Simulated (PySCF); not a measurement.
## Ge2H6O

The system: Ge2H6O, a small molecule; neutral, singlet. The structure, one conformer, was relaxed in the gas phase by PBE0-D3(BJ)/def2-SVP. No frequency run checks that it is a minimum.

SMILES: [OH][GeH2][GeH3]

```tsv
atom	x (Å)	y (Å)	z (Å)
Ge1	-0.145	-0.287	-1.063
Ge2	0.668	0.639	1.030
O3	-1.374	-1.544	-0.729
H4	0.950	-1.037	-1.835
H5	-0.753	0.824	-1.951
H6	1.505	1.909	0.782
H7	1.530	-0.387	1.786
H8	-0.531	1.017	1.924
H9	-2.052	-1.240	-0.117
```

Shieldings: GIAO PBE0/pcSseg-2. Shifts are against computed references at the same level: H TMS (σ 31.24 ppm). Core levels by delta-SCF with SCAN, pcX-2 on the ionised atom and pcseg-1 elsewhere, spin-free X2C; from the vacuum level, for chosen atoms.

Problem. Give the shieldings and core levels atom by atom.

Solution. 
```
   atoms         bonded to  σ (ppm)  δ (ppm)  core level (eV)
     Ge1  1 Ge + 1 O + 2 H   1382.2        -                -
     Ge2        1 Ge + 3 H   1666.3        -                -
      O3        1 Ge + 1 H    332.7        -        1s 537.91
      H4              1 Ge    25.92     5.33                -
      H5              1 Ge    25.64     5.60                -
H6 H7 H8              1 Ge    27.61     3.63                -
      H9               1 O    32.01    -0.76                -
```

Values are those of this one static structure, with the three H of a rotating XH3 group averaged; atoms that internal rotation interchanges would show their mean in an NMR spectrum.

Problem. By CAM-B3LYP/def2-SVPD (TDDFT singlets, Tamm-Dancoff triplets, ionisation by delta-SCF), where does absorption start, and what does vertical ionisation take?

Solution. The lowest singlet lies at 6.15 eV (f 0.011), the strongest of the first 6 at 7.29 eV (f 0.505), the lowest triplet at 5.64 eV; vertical ionisation takes 10.02 eV.

Shieldings and excitations lack spin-orbit coupling, which matters at and next to atoms heavier than Zn.

Timing: 3 timed runs behind this (inputs of 9 atoms) needed 2.5 to 30 s of wall time each, on one thread of AMD EPYC 9R45. Among them: PBE0/pcSseg-2 NMR shielding, 20 s; TDDFT CAM-B3LYP/def2-SVPD, 30 s. This isn't a like-for-like benchmark. The hosts were shared with other jobs, which can slow a run.
